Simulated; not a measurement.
A set of 12 reactions (ligand exchange), with CCSD(T)/CBS values in kJ/mol:

```csv
reaction,ΔE
`CC(F)[O][GaH][NH2]` + `O[SiH2]O` → `[NH2][GaH][O][SiH2]O` + `CC(O)F`,-18.2
`[F][GeH2][CH2]Cl` + `[OH][GeH3]` → `[F][GeH2][O][GeH3]` + `CCl`,-74.0
`NB(F)Br` + H₂Se → `NB(F)[SeH]` + HBr,23.7
`O[SiH](O)C[SiH](O)Cl` + `O[Si](O)(F)F` → `O[SiH](Cl)O[Si](O)(F)F` + `C[SiH](O)O`,-97.0
`C[Se][BH][AlH2]` + `C=CCO` → `C=CC[O][AlH2]` + `B[Se]C`,-154.3
`N[SiH]([SiH3])[SeH]` + `COB(O)S` → `COB(S)O[SiH3]` + `N[SiH2][SeH]`,-90.7
`[OH][InH][Br]` + HCl → `[OH][InH][Cl]` + HBr,13.1
`BCSBO` + `NCCN` → `BNCCN` + `CSBO`,-131.1
`F[C@H]1O[Si@H]1[GeH3]` + `BNC=C` → `B[N]([GeH3])C=C` + `FC1O[SiH2]1`,20.6
`B[SiH]1BS1` + `C[SiH2][SiH2]S` → `BS[SiH2][SiH2]C` + `B1[SiH2]S1`,-97.9
`C#[C][GaH2]` + `NB1CS1` → `[GaH2][NH]B1CS1` + `C#C`,-15.6
`[F][In]([F])[F]` + `CCO` → `CC[O][In]([F])[F]` + H–F,9.4
```

Computed with an electronic-structure code on PBE0-D4/def2-TZVP structures; ΔE is electronic, products minus reactants. CBS: MP2 limit from def2 TZ/QZ plus the TZ coupled-cluster correction, frozen cores. This one scheme is used for every species. Functionals use def2-TZVPP. B3LYP here is the variant with VWN-RPA as its local correlation; programs differ in this. Elements past krypton have def2 core potentials. For Br, Ga, Ge, In, Se outer-core shells are correlated without core-valence functions, which leaves a few kJ/mol of doubt a bond. Scalar relativity is left out up to krypton. One conformer a species, not always the lowest. Close contacts that the SMILES don't draw, and that count in the energies: S···B 2.14 Å in `BCSBO`.

**Question.** Give the mean, mean absolute and largest difference (level minus CCSD(T)/CBS, kJ/mol) for: PBE-D4, r2SCAN-D4, PBE0-D4, B3LYP-D4, B2PLYP, PBE0, HF/def2-TZVPP, MP2/def2-TZVPP, SCS-MP2/def2-TZVPP, CCSD(T)/def2-TZVPP, HF/def2-QZVPP, MP2/def2-QZVPP, SCS-MP2/def2-QZVPP, HF/CBS(def2). (An estimate is asked.)

**Answer.** The program gave:
| level | mean | mean absolute | largest |
| --- | --- | --- | --- |
| PBE-D4 | 9.1 | 10.0 | 24.8 |
| r2SCAN-D4 | 3.5 | 4.4 | 13.8 |
| PBE0-D4 | 6.9 | 7.4 | 17.7 |
| B3LYP-D4 | -0.1 | 4.1 | -10.1 |
| B2PLYP | -1.4 | 5.3 | 11.8 |
| PBE0 | 7.5 | 7.8 | 20.5 |
| HF/def2-TZVPP | -6.9 | 15.0 | -32.4 |
| MP2/def2-TZVPP | -3.0 | 3.7 | -10.0 |
| SCS-MP2/def2-TZVPP | -4.4 | 5.7 | -11.4 |
| CCSD(T)/def2-TZVPP | -0.7 | 1.4 | -3.2 |
| HF/def2-QZVPP | -7.5 | 15.9 | -34.1 |
| MP2/def2-QZVPP | -2.8 | 3.5 | -10.0 |
| SCS-MP2/def2-QZVPP | -4.2 | 5.4 | -11.9 |
| HF/CBS(def2) | -7.6 | 16.0 | -34.5 |

The largest T1 diagnostic in the set is 0.020, for `B[SiH]1BS1` (customary mark 0.02).

CCSD(T)/CBS is a level of theory with its own doubt, and the functionals carry their triple-zeta basis error, so these figures describe this set and don't rank the functionals.

Wall times of runs on species here (2 to 14 atoms): PBE-D4/def2-TZVPP single point (47 runs), 0.2 to 11 s each on 2 to 4 threads, plus one NVIDIA H100 GPU for 4 of the runs; r2SCAN-D4/def2-TZVPP single point (47 runs), 0.5 to 15 s each on 2 to 4 threads, plus one NVIDIA H100 GPU for 4 of the runs; MP2/def2-QZVPP single point (38 runs), 4.2 to 53 s each on 2 to 4 threads, plus one NVIDIA H100 GPU for 6 of the runs; PBE0-D4/def2-TZVP vibrational analysis (35 runs), 1.2 s to 3.9 min each on 2 to 4 threads, plus one NVIDIA H100 GPU for 3 of the runs. They ran on various AMD EPYC, Arm Neoverse and Intel Xeon processors (where recorded). Some hosts and some GPUs were shared, and the program was a development build.
